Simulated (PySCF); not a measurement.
## Calculated NMR parameters of C=C[Si@@H]1C[C@@]1(F)C(F)(F)F

* Formula: C5H6F4Si
* SMILES: C=C[Si@@H]1C[C@@]1(F)C(F)(F)F
* InChI: InChI=1S/C5H6F4Si/c1-2-10-3-4(10,6)5(7,8)9/h2,10H,1,3H2/t4-,10+/m0/s1
* Point group of the computed structure: C1
* Degrees of unsaturation: 2
* Carbon signals: 5
* Proton signals: 6

Bonds (- single, = double, # triple, : aromatic): C1=C2, C2-Si3, Si3-C4, C4-C5, C5-F6, C5-C7, C7-F8, C7-F9, C7-F10, C5-Si3. C1 carries H11, H12; C2 carries H13; Si3 carries H14; C4 carries H15, H16. Stereochemistry as in C=C[Si@@H]1C[C@@]1(F)C(F)(F)F. H16 is cis to C2 on the ring; H12 is cis to Si3; H15 is trans to C2 on the ring; H11 is trans to Si3.

Theory: NMR shieldings at PBE0/pcSseg-1/GIAO, structure optimised with GFN2-xTB, in PySCF 2.14 (no relativistic terms, one conformer, one averaged value for each set of equivalent atoms, in vacuum).

Shifts are taken against calculated references (same method and geometry level): ¹H and ¹³C and ²⁹Si vs TMS; CFCl3 for ¹⁹F.

| carbon | δC, type | δH (multiplicity) | HMBC from (2–3 bonds) | span of the C tensor (ppm) |
| --- | --- | --- | --- | --- |
| C1 | 148.8, CH2 | H11 6.78 (m); H12 6.57 (m) | H13, H14 | 266 |
| C2 | 135.8, CH | 6.29 (m) | H11, H12, H14, H15, H16 | 233 |
| C4 | 11.6, CH2 | H15 1.46 (m); H16 1.34 (m) | H13, H14 | 46 |
| C5 | 86.6, C | – | H13, H14, H15, H16 | 129 |
| C7 | 135.5, C | – | H14, H15, H16 | 24 |

Other nuclei:
```tsv
atoms	nucleus	environment	δ (ppm)	σ (ppm)
H14	¹H	hydrogen on a silicon bonded to 3 C, in a 3-membered ring	3.93	27.79
F8/F9/F10	¹⁹F	fluorine of a CF3 group	-87.2	258.2
F6	¹⁹F	fluorine on an sp3 carbon	-243.5	414.5
Si3	²⁹Si	silicon bonded to 3 C, H, in a 3-membered ring	-104.6	453.8
```

Carbon types of the structure: 2 × C, 1 × CH, 2 × CH2, leaving 1 H on heteroatoms. δC 148.8: terminal =CH2 carbon; the olefinic region. δC 135.8: alkene CH; the olefinic region. δC 135.5: CF3 carbon; 3 electronegative neighbours deshield it. δC 86.6, 11.6: three-membered-ring carbon. δH 6.29: hydrogen on an alkene CH; a vinylic proton, deshielded by the sp2 carbon and the C=C anisotropy.

Splittings by ¹⁹F in the carbon and heteronuclear signals aren't shown, as no couplings were computed. Shifts are as computed. Against solution values, carbons near 30 ppm lie about +3 ppm off and those near 130 ppm about +5 ppm. Of 1309 compounds with measured shifts, 239 miss one by over three times the rms of a fit or turn the order of signals round; such compounds aren't used in these exercises. Unscaled 19F shifts against computed CFCl3 carry errors that often reach 10 to 50 ppm. No couplings were computed; multiplicities are counted from neighbouring protons, with m where these are inequivalent, close in shift, in a saturated or five-membered ring or joined by F or P, and br s for small geminal =CH2 splittings.

Cost: the PBE0/pcSseg-1 NMR shielding run behind this (16 atoms in its input) took 85 s (wall time) on one thread of Arm Neoverse N1, with a peak memory of 0.92 GiB. The host was shared with other jobs, which can slow a run.
